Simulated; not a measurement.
Reaction (formal exchange of groups at the Si–O bond): `C=C=C(Cl)O[SiH3]` + `BOB` → `BOB[SiH3]` + `C=C=C(O)Cl`

Program: an electronic-structure code. Geometries: PBE0-D4/def2-TZVP. ΔE: electronic, gas phase. CBS: MP2 limit from def2 TZ/QZ plus the TZ coupled-cluster correction, frozen cores. This one scheme is used for every species. Each species was taken in one conformer, which may not be the lowest.

| species | CCSD(T)/def2-TZVPP energy (Eh) |
| --- | --- |
| `C=C=C(Cl)O[SiH3]` | -940.97300 |
| `BOB` | -127.15338 |
| `BOB[SiH3]` | -417.39883 |
| `C=C=C(O)Cl` | -650.68652 |

(1) Work out ΔE.

Largest T1 diagnostic among the species: 0.013.

Results:

(1) ΔE = (-417.39883) + (-650.68652) − (-940.97300) − (-127.15338) = 0.04103 Eh = +25.7 kcal/mol. CCSD(T)/CBS gives +26.1 kcal/mol.

From PBE to PBE0 (25 % exact exchange), in def2-TZVPP and without D4, ΔE moves by +1.8 kcal/mol. In def2-TZVPP, CCSD(T) changes the Hartree–Fock value by −4.1 kcal/mol (the triples alone add −0.4 kcal/mol) and MP2 changes it by −1.4 kcal/mol. At CCSD(T), def2-SVP lies −1.9 kcal/mol from the extrapolated value and def2-TZVPP −0.3 kcal/mol.

Wall times of runs on species here (7 to 11 atoms): PBE0-D4/def2-TZVPP single point (4 runs), 3.2 to 5.5 s each; PBE0-D4/def2-TZVP vibrational analysis (4 runs), 24 s to 3 min each. They ran on 2 to 4 threads of various Arm Neoverse and Intel Xeon processors (where recorded). Some hosts were shared with other jobs. The program was a development build.
